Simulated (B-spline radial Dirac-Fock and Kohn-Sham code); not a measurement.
## Photoemission from Es at Mg Kα (1253.6 eV), detector at θ = 30°, φ = 0°

System: the Es atom, configuration [Rn] 5f11 7s2. The computed values come from a B-spline atomic structure program: Dirac-Hartree-Slater photoionisation with a Latter tail; cross sections with all multipoles, angular parameters from the dipole term and its interference with E2. Thresholds are orbital energies of the model. For linearly polarised light dσ/dΩ = σ/(4π) [1 + β P₂(cos θ) + (δ + γ cos²θ) sin θ cos φ], with θ from the polarisation vector and φ the angle between the beam and the projection of the electron momentum on the plane normal to the polarisation. The dipole factor is 1 + βP₂ and the non-dipole term is the rest of the bracket. Open shells are filled statistically over j.

```
subshell  threshold (eV)  σ (kb)      β      γ       δ  dipole factor  non-dipole term  dσ/dΩ (kb/sr)
   4d3/2          1023.6     190  -0.23  -0.10   0.222          0.856           +0.072           14.0
   4d5/2           959.2     311   0.20   0.06   0.194          1.126           +0.121           30.8
   4f5/2           573.1     666   0.66  -0.06   0.017          1.412           -0.016           74.0
   4f7/2           555.1     857   0.71  -0.07   0.020          1.441           -0.015           97.2
      5s           428.4    13.9   1.26   0.70   0.006          1.787           +0.267           2.27
   5p1/2           352.6    10.5   0.83   0.67   0.020          1.518           +0.260           1.49
   5p3/2           259.9    49.0   0.98   0.37   0.021          1.614           +0.148           6.87
   5d3/2           147.6    52.1   0.74   0.21   0.015          1.465           +0.085           6.42
   5d5/2           133.8    79.2   1.12   0.18   0.008          1.701           +0.071           11.2
   5f5/2           10.83    46.0   0.98  -0.01   0.025          1.614           +0.009           5.95
   5f7/2            8.85    57.4   1.01  -0.01   0.027          1.632           +0.009           7.50
      6s           62.30    3.25   1.36   0.66   0.003          1.852           +0.250          0.543
   6p1/2           39.46    2.14   1.06   0.70  -0.006          1.662           +0.259          0.327
   6p3/2           24.83    7.53   1.10   0.35   0.007          1.688           +0.136           1.09
      7s            5.56   0.252   1.38   0.66   0.003          1.861           +0.247         0.0423
```
